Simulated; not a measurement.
Input file for Ga(H)2(Me)(PH3) (CH8GaP), SMILES P.[CH3][GaH2] (of its parts, which are bonded in the computed structure), neutral, multiplicity 1, PBE-D3(BJ)/def2-SVP.

Input:
```yaml
crystal:
  periodic: [false, false, false]
  atoms:
    - {symbol: Ga, position_ang: [-0.47888532, -0.63258482, -0.00000000]}
    - {symbol: H, position_ang: [-1.29207960, -0.56716032, 1.34942823]}
    - {symbol: H, position_ang: [-1.29207960, -0.56716031, -1.34942823]}
    - {symbol: C, position_ang: [1.30899021, -1.49282076, -0.00000000]}
    - {symbol: H, position_ang: [1.17373300, -2.58787484, 0.00000001]}
    - {symbol: H, position_ang: [1.89948655, -1.23963479, -0.89499970]}
    - {symbol: H, position_ang: [1.89948656, -1.23963479, 0.89499969]}
    - {symbol: P, position_ang: [0.22370319, 1.81922230, 0.00000000]}
    - {symbol: H, position_ang: [1.01043738, 2.32520561, 1.06911454]}
    - {symbol: H, position_ang: [1.01043737, 2.32520561, -1.06911455]}
    - {symbol: H, position_ang: [-0.77346571, 2.82977317, -0.00000000]}
basis:
  gaussian:
    orbitals: def2-SVP
hamiltonian:
  xc: pbe
  dispersion: d3bj
relax: {f_tol: 0.002, max_steps: 200}
```

Log of the run:

```
WARN dft: RAYON_NUM_THREADS=1 ignored (pool sized by the plan → 1); use --threads N
Functional definition: PBE
integrals: 0.05 GiB planned
1184 factors; their error is unknown
mean field: 0.28 GiB planned
mean field evaluation 1: about -62800.1558 eV, gradient 6.2e1 eV
mean field evaluation 2: about -62783.5266 eV, gradient 9.3e1 eV
mean field evaluation 4: about -62808.8661 eV, gradient 6.1e0 eV
mean field evaluation 8: about -62808.9216 eV, gradient 1.4e-1 eV
mean field evaluation 16: about -62808.9217 eV, gradient 4.8e-5 eV
mean field -62808.92165200 eV, -2308.1852972949 hartree, gradient 4.8e-5 eV, S^2 0.000000; 0 other end points of the search recorded, 0 dependent functions left out
the calculation of the forces begins
reference -62808.92169301 eV, -2308.1852988020 hartree; 30, 30 occupied and 74, 74 virtual orbitals, 1184 factors
relax step   1: F+E_penalty+E_count = -62809.12647089 eV  Δ(F+E_penalty+E_count) = +0.000e0 eV  max|allowed force component| = 3.132e-1 eV/Å  Δτ_max = 0.0000 Å  (27 SCF iters, accepted)
these checks for a lower state are left out or cut short: starts, cluster_reference, orbital_swaps, neighbouring_geometries, increment
integrals: 0.05 GiB planned
1184 factors; their error is unknown
mean field: 0.28 GiB planned
mean field -62808.93306495 eV, -2308.1857167130 hartree, gradient 1.5e-5 eV, S^2 0.000000; 0 other end points of the search recorded, 0 dependent functions left out
the calculation of the forces begins
reference -62808.93310596 eV, -2308.1857182202 hartree; 30, 30 occupied and 74, 74 virtual orbitals, 1184 factors
relax step   2: F+E_penalty+E_count = -62809.13692381 eV  Δ(F+E_penalty+E_count) = -1.045e-2 eV  max|allowed force component| = 1.100e-1 eV/Å  Δτ_max = 0.0150 Å  (28 SCF iters, accepted)
these checks for a lower state are left out or cut short: starts, cluster_reference, orbital_swaps, neighbouring_geometries, increment
integrals: 0.05 GiB planned
1184 factors; their error is unknown
mean field: 0.28 GiB planned
mean field evaluation 32: about -62808.9345 eV, gradient 1.5e-5 eV
mean field -62808.93454493 eV, -2308.1857711013 hartree, gradient 1.5e-5 eV, S^2 0.000000; 0 other end points of the search recorded, 0 dependent functions left out
the calculation of the forces begins
reference -62808.93458595 eV, -2308.1857726087 hartree; 30, 30 occupied and 74, 74 virtual orbitals, 1184 factors
relax step   3: F+E_penalty+E_count = -62809.13796283 eV  Δ(F+E_penalty+E_count) = -1.039e-3 eV  max|allowed force component| = 1.005e-2 eV/Å  Δτ_max = 0.0107 Å  (29 SCF iters, accepted)
these checks for a lower state are left out or cut short: starts, cluster_reference, orbital_swaps, neighbouring_geometries, increment
integrals: 0.05 GiB planned
1184 factors; their error is unknown
mean field: 0.28 GiB planned
mean field -62808.93471305 eV, -2308.1857772794 hartree, gradient 7.6e-6 eV, S^2 0.000000; 0 other end points of the search recorded, 0 dependent functions left out
the calculation of the forces begins
reference -62808.93475406 eV, -2308.1857787868 hartree; 30, 30 occupied and 74, 74 virtual orbitals, 1184 factors
relax step   4: F+E_penalty+E_count = -62809.13802790 eV  Δ(F+E_penalty+E_count) = -6.508e-5 eV  max|allowed force component| = 6.732e-3 eV/Å  Δτ_max = 0.0061 Å  (22 SCF iters, accepted)
these checks for a lower state are left out or cut short: starts, cluster_reference, orbital_swaps, neighbouring_geometries, increment
integrals: 0.05 GiB planned
1184 factors; their error is unknown
mean field: 0.28 GiB planned
mean field -62808.93473695 eV, -2308.1857781578 hartree, gradient 2.2e-5 eV, S^2 0.000000; 0 other end points of the search recorded, 0 dependent functions left out
the calculation of the forces begins
reference -62808.93477796 eV, -2308.1857796651 hartree; 30, 30 occupied and 74, 74 virtual orbitals, 1184 factors
relax step   5: F+E_penalty+E_count = -62809.13804230 eV  Δ(F+E_penalty+E_count) = -1.440e-5 eV  max|allowed force component| = 3.145e-3 eV/Å  Δτ_max = 0.0023 Å  (21 SCF iters, accepted)
these checks for a lower state are left out or cut short: starts, cluster_reference, orbital_swaps, neighbouring_geometries, increment
integrals: 0.05 GiB planned
1184 factors; their error is unknown
mean field: 0.28 GiB planned
mean field -62808.93478557 eV, -2308.1857799446 hartree, gradient 5.6e-6 eV, S^2 0.000000; 0 other end points of the search recorded, 0 dependent functions left out
the calculation of the forces begins
reference -62808.93482659 eV, -2308.1857814520 hartree; 30, 30 occupied and 74, 74 virtual orbitals, 1184 factors
relax step   6: F+E_penalty+E_count = -62809.13805319 eV  Δ(F+E_penalty+E_count) = -1.089e-5 eV  max|allowed force component| = 2.532e-3 eV/Å  Δτ_max = 0.0033 Å  (22 SCF iters, accepted)
these checks for a lower state are left out or cut short: starts, cluster_reference, orbital_swaps, neighbouring_geometries, increment
integrals: 0.05 GiB planned
1184 factors; their error is unknown
mean field: 0.28 GiB planned
mean field -62808.93485764 eV, -2308.1857825933 hartree, gradient 1.3e-5 eV, S^2 0.000000; 0 other end points of the search recorded, 0 dependent functions left out
the calculation of the forces begins
reference -62808.93489867 eV, -2308.1857841009 hartree; 30, 30 occupied and 74, 74 virtual orbitals, 1184 factors
relax step   7: F+E_penalty+E_count = -62809.13806021 eV  Δ(F+E_penalty+E_count) = -7.026e-6 eV  max|allowed force component| = 1.851e-3 eV/Å  Δτ_max = 0.0050 Å  (22 SCF iters, accepted)
integrals: 0.05 GiB planned
1184 factors; their error is unknown
mean field: 0.28 GiB planned
mean field evaluation 64: about -62800.2820 eV, gradient 6.2e1 eV
mean field -62808.93485764 eV, -2308.1857825933 hartree, gradient 1.2e-5 eV, S^2 0.000000; 1 other end points of the search recorded, 0 dependent functions left out
the calculation of the forces begins
reference -62808.93489867 eV, -2308.1857841009 hartree; 30, 30 occupied and 74, 74 virtual orbitals, 1184 factors
Total energy: -62809.13810124 eV, -2308.1932516575 hartree
Atom 0 at    -0.480195    -0.643514    -0.000000 Å, force     0.001799    -0.001851     0.000000 eV/Å
Atom 1 at    -1.298975    -0.556220     1.362795 Å, force    -0.000405     0.000270    -0.000010 eV/Å
Atom 2 at    -1.298975    -0.556220    -1.362795 Å, force    -0.000405     0.000270     0.000010 eV/Å
Atom 3 at     1.318956    -1.512909     0.000000 Å, force    -0.001600     0.000211     0.000000 eV/Å
Atom 4 at     1.177594    -2.614169     0.000000 Å, force     0.000009     0.000210    -0.000000 eV/Å
Atom 5 at     1.909907    -1.255892    -0.901866 Å, force     0.000311     0.000010    -0.000297 eV/Å
Atom 6 at     1.909907    -1.255892     0.901866 Å, force     0.000311     0.000010     0.000297 eV/Å
Atom 7 at     0.221773     1.825610    -0.000000 Å, force    -0.000008     0.000695    -0.000000 eV/Å
Atom 8 at     1.009166     2.351594     1.073898 Å, force    -0.000119     0.000056    -0.000079 eV/Å
Atom 9 at     1.009166     2.351594    -1.073898 Å, force    -0.000119     0.000056     0.000079 eV/Å
Atom 10 at    -0.788559     2.838556    -0.000000 Å, force     0.000225     0.000064     0.000000 eV/Å
Dipole moment:     0.324727     0.707883    -0.000000 e Å
```

The calculation finished and met its thresholds.
